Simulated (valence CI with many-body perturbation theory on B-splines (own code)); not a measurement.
# Fr XXII: what each term of the Hamiltonian does

Calculated by relativistic CI+MBPT: six valence electrons over a frozen Dirac-Fock core [Kr] 4d10 4f14, radial functions for each j: 9 s, 9 p, 8 d, 6 f, 3 g, 1 h, with the one-electron correlation potential Σ1, the two-electron term Σ2, the three-electron term Σ3, Breit, model QED; selected CI, second order for the rest, scaled by the run's own slope (own B-spline code, finite nucleus).

No measured levels were compared; by estimate levels hold to about 250 cm⁻¹ or 0.2 % of their energy and the worst to 1 %, as in measured heavy ions of charge 2 to 7; those with d or f electrons hold less well. The list stops below the first excitations out of the core.

Each rung adds one term. CI alone is the Dirac-Coulomb CI over the frozen core; QED comes last and gives the full result, which names the levels. Energies are above (5s^2 5p1/2^2 5p3/2^2) J=2 on the same rung, in cm⁻¹.

Levels are named by their leading jj configuration (3d3/2^4 stands for four electrons in 3d with j = 3/2), which in mixed levels can hold well under half, so a name can repeat and another be missing.

```
                         Level  CI alone
    (5s^2 5p1/2^2 5p3/2^2) J=0     39495
      (5s^2 5p1/2 5p3/2^3) J=1    344799
      (5s^2 5p1/2 5p3/2^3) J=2    365157
(5s^2 5p1/2^2 5p3/2 5d3/2) J=2    688192
(5s^2 5p1/2^2 5p3/2 5d3/2) J=1    697862
(5s^2 5p1/2^2 5p3/2 5d3/2) J=0    700846
(5s^2 5p1/2^2 5p3/2 5d3/2) J=3    704049
            (5s^2 5p3/2^4) J=0    726611
(5s^2 5p1/2^2 5p3/2 5d5/2) J=2    746745
(5s^2 5p1/2^2 5p3/2 5d5/2) J=4    758229
```

What do these energies become with core correlation, Breit and QED?

(5s^2 5p1/2^2 5p3/2^2) J=0 38161 (-1334); (5s^2 5p1/2 5p3/2^3) J=1 350068 (+5268); (5s^2 5p1/2 5p3/2^3) J=2 369554 (+4397); (5s^2 5p1/2^2 5p3/2 5d3/2) J=2 692171 (+3979); (5s^2 5p1/2^2 5p3/2 5d3/2) J=1 701577 (+3715); (5s^2 5p1/2^2 5p3/2 5d3/2) J=0 704121 (+3275); (5s^2 5p1/2^2 5p3/2 5d3/2) J=3 707602 (+3552); (5s^2 5p3/2^4) J=0 735707 (+9096); (5s^2 5p1/2^2 5p3/2 5d5/2) J=2 752677 (+5932); (5s^2 5p1/2^2 5p3/2 5d5/2) J=4 762051 (+3823).

How does the ionisation energy move along the ladder, and which term matters most?

CI alone 569.05, + Σ1 571.07, + Σ2 571.92, + Σ3 571.69, + Breit 571.28, + QED 571.24 eV. The largest step is Σ1, 2.02 eV. NIST lists 590 ± 30 eV (theoretical).

Time and hardware: the calculation behind this took 7.4 min of wall time on one thread of Intel Xeon at 2.3 GHz. The host was shared with other jobs.
